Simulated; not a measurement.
Polarisability of the americium ion Am3+, [Rn] 5f6, at imaginary frequency. Calculated with a radial shooting solver on a logarithmic mesh with Libxc functionals: scalar-relativistic Kohn-Sham, LB94 model potential, spin-polarised, spherical densities, finite nucleus; open shells are filled with parallel spins first (spin-orbit coupling, left out, can overturn this in heavy ions); Fermi nuclear charge, rms radius 5.9048 fm. Response by self-consistent Sternheimer equations with the Hartree and adiabatic LDA kernel, the relativistic mass of each level held fixed and spin-orbit coupling left out.

w (hartree)  alpha1(iw) (bohr^3)
0.00266                    8.894
0.0143                     8.889
0.0360                     8.863
0.0697                     8.782
0.118                      8.595
0.186                      8.250
0.280                      7.730
0.413                      7.042
0.605                      6.167
0.892                      5.048
1.35                       3.707
2.12                       2.346
3.59                       1.224
6.94                      0.4756
17.5                      0.1088

Static values: alpha1 = 8.894 bohr^3 (1.318 angstrom^3; uncoupled 18.96).

The calculation behind this took 1.9 s on one thread (processor not recorded).
